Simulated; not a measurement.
Results of a calculation; reference values are marked as such.
Ac LVIII, configuration [Ar] 3d10 4s2 4p2. Code: a radial shooting solver on a logarithmic mesh with Libxc functionals. Model: scalar-relativistic Kohn-Sham, PBE, spin-polarised, spherical densities, finite nucleus; open shells are filled with parallel spins first (spin-orbit coupling, left out, can overturn this in heavy ions); Fermi nuclear charge, rms radius 5.6697 fm.

Radial electron density D(r) = 4 pi r^2 rho(r):

```
   r/bohr * D(r) (the largest magnitude, 169, reaches the edge; | marks zero)
 0.001845 |            *
 0.002081 |              *
 0.002346 |                *
 0.002645 |                   *
 0.002958 |                     *
 0.003336 |                        *
 0.003761 |                           *
  0.00424 |                             *
 0.004781 |                                *
 0.005348 |                                  *
 0.006029 |                                     *
 0.006798 |                                      *
 0.007665 |                                        *
 0.008642 |                                        *
 0.009666 |                                        *
   0.0109 |                                        *
  0.01229 |                                      *
  0.01385 |                                     *
  0.01562 |                                    *
  0.01747 |                                   *
   0.0197 |                                   *
  0.02221 |                                    *
  0.02504 |                                       *
  0.02824 |                                           *
  0.03184 |                                               *
  0.03561 |                                                   *
  0.04015 |                                                     *
  0.04527 |                                                      *
  0.05104 |                                                    *
  0.05755 |                                                *
  0.06437 |                                            *
  0.07258 |                                         *
  0.08183 |                                       *
  0.09226 |                                         *
    0.104 |                                            *
   0.1164 |                                               *
   0.1312 |                                               *
   0.1479 |                                           *
   0.1668 |                                   *
    0.188 |                          *
   0.2103 |                  *
   0.2371 |             *
   0.2674 |         *
   0.3015 |       *
   0.3399 |     *
   0.3832 |   *
   0.4286 | *
   0.4833 |*
   0.5449 *
   0.6144 *
   0.6927 *
   0.7748 *
   0.8736 *
```

D(r) has 3 maxima, at r = 0.00907, 0.0438, 0.124 bohr, and minima at 0.0183, 0.0812 bohr, inside which lie 1.86, 10.90 electrons.

Timing: the run behind this took 0.17 s on one thread (processor not recorded).
